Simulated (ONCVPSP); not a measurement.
## Pseudopotential generation for radium: ONCV, BLYP, scalar-relativistic.

ONCVPSP 4.0.1 input, shortened (lines: element, Z, core and valence counts, functional; n l f; lmax; l rc ep ncon nbas qcut; lloc lpopt rc5 dvloc0; l nproj debl; icmod fcfact rcfact), BLYP, scalar-relativistic:

```
  Ra 88.00   13    3  -106131      upf
    1    0    2.00
    2    0    2.00
    2    1    6.00
    3    0    2.00
    3    1    6.00
    3    2   10.00
    4    0    2.00
    4    1    6.00
    4    2   10.00
    4    3   14.00
    5    0    2.00
    5    1    6.00
    5    2   10.00
    6    0    2.00
    6    1    6.00
    7    0    0.50
    2
    0    2.90    0.00    3    6    5.50
    1    0.90    0.00    4    7    9.70
    2    2.75    0.02    5    8    3.30
    4    5    0.65    1.00
    0    2    1.40
    1    2    4.00
    2    2    1.80
    0    0.00    0.00
```

Does the generator finish with these settings?

No. ONCVPSP 4.0.1 stopped with "oncvpsp: lschvkbb ERROR 2 1 100": the bound-state solver with the separable projectors failed. The 6p radius of 0.90 bohr lies inside the outermost node of the all-electron wave at 0.98 bohr.

Cost: the ONCVPSP run behind this lasted 1.6 s of wall time on one thread (processor not recorded).
